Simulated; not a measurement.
Excited configurations of Md: one electron is placed in a higher orbital outside [Rn] 5f13 7s1. The ground configuration is [Rn] 5f13 7s2. Method: scalar-relativistic Kohn-Sham, PBE, spin-unpolarised, spherical densities, finite nucleus; Fermi nuclear charge, rms radius 5.89 fm (estimated from 0.836 A^(1/3) + 0.57 fm); computed with a radial shooting solver on a logarithmic mesh with Libxc functionals. Excitation = E - E(ground); binding = E(ion) - E, where the ion is the core of charge +1; n* = 1/sqrt(2 binding) in atomic units, and the quantum defect is n - n*.

6d: excitation (eV) 3.676; binding (eV) 3.114; n* 2.090; quantum defect 3.910; eigenvalue (eV) -0.686
6f: excitation (eV) 5.869; binding (eV) 0.922; n* 3.842; quantum defect 2.158; eigenvalue (eV) -0.431
7p: excitation (eV) 3.440; binding (eV) 3.350; n* 2.015; quantum defect 4.985; eigenvalue (eV) -1.649
7d: excitation (eV) 5.372; binding (eV) 1.419; n* 3.097; quantum defect 3.903; eigenvalue (eV) -0.711
7f: excitation (eV) 6.148; binding (eV) 0.642; n* 4.603; quantum defect 2.397; eigenvalue (eV) -0.367

The Delta-SCF ionisation energy is 6.790 eV (NIST Atomic Spectra Database: 6.6 eV, semi-empirical). Self-interaction in the functional shifts the binding energies and quantum defects, so they are the method's values and not measured ones. Spin polarisation and multiplet splitting are left out, so open shells lie too high by an amount that depends on their filling. Spin-orbit splitting is averaged out at the scalar-relativistic level.

Beside tabulated values, note that spin-unpolarised runs miss the spin-polarisation part of the exchange energy of open shells, and scalar-relativistic runs lack spin-orbit coupling.

Time and hardware: 7 timed runs behind this took 0.24 to 0.34 s of wall time each (median 0.28 s), on one thread (processor not recorded).
